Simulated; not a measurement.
Rf14+, configuration [Xe] 4f14 5d10 5f10 6s1 6p1 (not the ground configuration).

Calculated with a radial shooting solver on a logarithmic mesh with Libxc functionals: scalar-relativistic Kohn-Sham, PBE, spin-polarised, spherical densities, finite nucleus; open shells are filled with parallel spins first (spin-orbit coupling, left out, can overturn this in heavy ions); Fermi nuclear charge, rms radius 5.95 fm (estimated from 0.836 A^(1/3) + 0.57 fm).

Energy parts (hartree):
| part | energy |
|---|---|
| total | -38399.3910 |
| kinetic | 48038.8100 |
| electron-nucleus | -98980.5890 |
| Hartree | 13124.9131 |
| exchange-correlation | -582.5251 |

Orbitals (lengths in bohr, moments of r in powers of bohr; r(90%) holds 90 % of the orbital's charge):
[
 {"orbital": "1s up", "occ.": "1", "eigenvalue (hartree)": "-5803.161", "<r>": "0.01124", "r(90%)": "0.0211", "<r^2>": "0.0001812", "<1/r>": "156.3"},
 {"orbital": "1s down", "occ.": "1", "eigenvalue (hartree)": "-5803.152", "<r>": "0.01124", "r(90%)": "0.0211", "<r^2>": "0.0001812", "<1/r>": "156.3"},
 {"orbital": "2s up", "occ.": "1", "eigenvalue (hartree)": "-1148.208", "<r>": "0.04712", "r(90%)": "0.0742", "<r^2>": "0.002660", "<1/r>": "36.93"},
 {"orbital": "2s down", "occ.": "1", "eigenvalue (hartree)": "-1148.202", "<r>": "0.04712", "r(90%)": "0.0742", "<r^2>": "0.002660", "<1/r>": "36.93"},
 {"orbital": "2p up", "occ.": "3", "eigenvalue (hartree)": "-906.8727", "<r>": "0.04576", "r(90%)": "0.0752", "<r^2>": "0.002577", "<1/r>": "28.36"},
 {"orbital": "2p down", "occ.": "3", "eigenvalue (hartree)": "-906.8660", "<r>": "0.04576", "r(90%)": "0.0752", "<r^2>": "0.002577", "<1/r>": "28.36"},
 {"orbital": "3s up", "occ.": "1", "eigenvalue (hartree)": "-308.0642", "<r>": "0.1222", "r(90%)": "0.180", "<r^2>": "0.01713", "<1/r>": "13.40"},
 {"orbital": "3s down", "occ.": "1", "eigenvalue (hartree)": "-308.0261", "<r>": "0.1221", "r(90%)": "0.180", "<r^2>": "0.01713", "<1/r>": "13.40"},
 {"orbital": "3p up", "occ.": "3", "eigenvalue (hartree)": "-242.8401", "<r>": "0.1295", "r(90%)": "0.194", "<r^2>": "0.01949", "<1/r>": "11.05"},
 {"orbital": "3p down", "occ.": "3", "eigenvalue (hartree)": "-242.7990", "<r>": "0.1295", "r(90%)": "0.194", "<r^2>": "0.01949", "<1/r>": "11.05"},
 {"orbital": "3d up", "occ.": "5", "eigenvalue (hartree)": "-196.7562", "<r>": "0.1187", "r(90%)": "0.183", "<r^2>": "0.01645", "<1/r>": "10.07"},
 {"orbital": "3d down", "occ.": "5", "eigenvalue (hartree)": "-196.7224", "<r>": "0.1187", "r(90%)": "0.183", "<r^2>": "0.01645", "<1/r>": "10.07"},
 {"orbital": "4s up", "occ.": "1", "eigenvalue (hartree)": "-90.94577", "<r>": "0.2614", "r(90%)": "0.373", "<r^2>": "0.07710", "<1/r>": "5.878"},
 {"orbital": "4s down", "occ.": "1", "eigenvalue (hartree)": "-90.91767", "<r>": "0.2614", "r(90%)": "0.373", "<r^2>": "0.07710", "<1/r>": "5.877"},
 {"orbital": "4p up", "occ.": "3", "eigenvalue (hartree)": "-69.74355", "<r>": "0.2874", "r(90%)": "0.414", "<r^2>": "0.09374", "<1/r>": "4.967"},
 {"orbital": "4p down", "occ.": "3", "eigenvalue (hartree)": "-69.71857", "<r>": "0.2874", "r(90%)": "0.414", "<r^2>": "0.09371", "<1/r>": "4.967"},
 {"orbital": "4d up", "occ.": "5", "eigenvalue (hartree)": "-52.17309", "<r>": "0.2966", "r(90%)": "0.437", "<r^2>": "0.1011", "<1/r>": "4.471"},
 {"orbital": "4d down", "occ.": "5", "eigenvalue (hartree)": "-52.14491", "<r>": "0.2966", "r(90%)": "0.437", "<r^2>": "0.1010", "<1/r>": "4.471"},
 {"orbital": "4f up", "occ.": "7", "eigenvalue (hartree)": "-34.88944", "<r>": "0.2846", "r(90%)": "0.435", "<r^2>": "0.09373", "<1/r>": "4.128"},
 {"orbital": "4f down", "occ.": "7", "eigenvalue (hartree)": "-34.84950", "<r>": "0.2845", "r(90%)": "0.435", "<r^2>": "0.09365", "<1/r>": "4.129"},
 {"orbital": "5s up", "occ.": "1", "eigenvalue (hartree)": "-28.76385", "<r>": "0.5235", "r(90%)": "0.736", "<r^2>": "0.3061", "<1/r>": "2.754"},
 {"orbital": "5s down", "occ.": "1", "eigenvalue (hartree)": "-28.65505", "<r>": "0.5227", "r(90%)": "0.735", "<r^2>": "0.3052", "<1/r>": "2.759"},
 {"orbital": "5p up", "occ.": "3", "eigenvalue (hartree)": "-21.82814", "<r>": "0.5948", "r(90%)": "0.842", "<r^2>": "0.3965", "<1/r>": "2.322"},
 {"orbital": "5p down", "occ.": "3", "eigenvalue (hartree)": "-21.69511", "<r>": "0.5935", "r(90%)": "0.839", "<r^2>": "0.3947", "<1/r>": "2.328"},
 {"orbital": "5d up", "occ.": "5", "eigenvalue (hartree)": "-15.59290", "<r>": "0.6721", "r(90%)": "0.966", "<r^2>": "0.5101", "<1/r>": "1.986"},
 {"orbital": "5d down", "occ.": "5", "eigenvalue (hartree)": "-15.43720", "<r>": "0.6698", "r(90%)": "0.963", "<r^2>": "0.5067", "<1/r>": "1.994"},
 {"orbital": "6s up", "occ.": "1", "eigenvalue (hartree)": "-11.41639", "<r>": "1.029", "r(90%)": "1.43", "<r^2>": "1.172", "<1/r>": "1.321"},
 {"orbital": "6s down", "occ.": "0", "eigenvalue (hartree)": "-11.20949", "<r>": "1.031", "r(90%)": "1.43", "<r^2>": "1.178", "<1/r>": "1.318"},
 {"orbital": "5f up", "occ.": "7", "eigenvalue (hartree)": "-9.69096", "<r>": "0.8041", "r(90%)": "1.19", "<r^2>": "0.7411", "<1/r>": "1.596"},
 {"orbital": "5f down", "occ.": "3", "eigenvalue (hartree)": "-9.51003", "<r>": "0.8012", "r(90%)": "1.19", "<r^2>": "0.7369", "<1/r>": "1.604"},
 {"orbital": "6p up", "occ.": "1", "eigenvalue (hartree)": "-9.24762", "<r>": "1.186", "r(90%)": "1.65", "<r^2>": "1.558", "<1/r>": "1.120"},
 {"orbital": "6p down", "occ.": "0", "eigenvalue (hartree)": "-9.06057", "<r>": "1.194", "r(90%)": "1.66", "<r^2>": "1.578", "<1/r>": "1.110"}
]

The highest occupied level is 6p up at -251.64 eV. The configuration is held as typed, so some empty levels lie below it. The electron density at the nucleus is 1.95e+07 e/bohr^3 (large components only). Spin moment in Bohr magnetons: 6. The density falls to 0.001 e/bohr^3 at r = 2.21 bohr. The spin density at the nucleus is 6912 e/bohr^3 (1s 13, 2s 3, 3s -38, 4s 41, 5s -112, 6s 7005).

The calculation behind this took 0.43 s on one thread (processor not recorded).
